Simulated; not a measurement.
Values are calculated unless marked as measured or tabulated.
The seaborgium ion Sg15+, configuration [Rn] 5f2 6d1 7s2 (not the ground configuration). Level of theory: Dirac Kohn-Sham, PBEsol, spin-unpolarised, spherical densities, finite nucleus; open shells fill j = l - 1/2 first; Fermi nuclear charge, rms radius 5.97 fm (estimated from 0.836 A^(1/3) + 0.57 fm) (a radial shooting solver on a logarithmic mesh with Libxc functionals).

Normalised radial functions P(r) = r R(r) (large component), r in bohr:

```
   r/bohr * 5d5/2 (the largest magnitude, 1.49, reaches the edge; | marks zero)
 0.002384                             *
 0.002753                             *
 0.003179                             *
 0.003701                             *
 0.004274                             *
 0.004936                             *
 0.005747                             *
 0.006637                             *
 0.007665                             *
 0.008923                             *
  0.01031                             *
   0.0119                             |*
  0.01385                             |*
    0.016                             |*
  0.01848                             | *
  0.02151                             | *
  0.02484                             |  *
  0.02869                             |   *
   0.0334                             |    *
  0.03858                             |      *
  0.04455                             |       *
  0.05186                             |         *
   0.0599                             |          *
  0.06917                             |           *
  0.08053                             |          *
    0.093                             |         *
   0.1074                             |      *
    0.125                             | *
   0.1444                         *   |
   0.1668                    *        |
   0.1942               *             |
   0.2242             *               |
    0.259               *             |
   0.3015                     *       |
   0.3482                             |*
   0.4021                             |          *
   0.4681                             |                   *
   0.5406                             |                         *
   0.6243                             |                          *
   0.7268                             |                       *
   0.8394                             |                  *
   0.9694                             |           *
    1.128                             |      *
    1.303                             |  *
    1.505                             |*
    1.752                             *
    2.024                             *
    2.337                             *
    2.721                             *
    3.142                             *
    3.629                             *
    4.224                             *
    4.879                             *
```

5d5/2: eigenvalue -523.89 eV, 2 radial nodes at r = 0.131, 0.345 bohr, <r> = 0.635 bohr, 90 % of the charge inside 0.908 bohr.

The run behind this needed 0.28 s of wall time on one thread (processor not recorded).
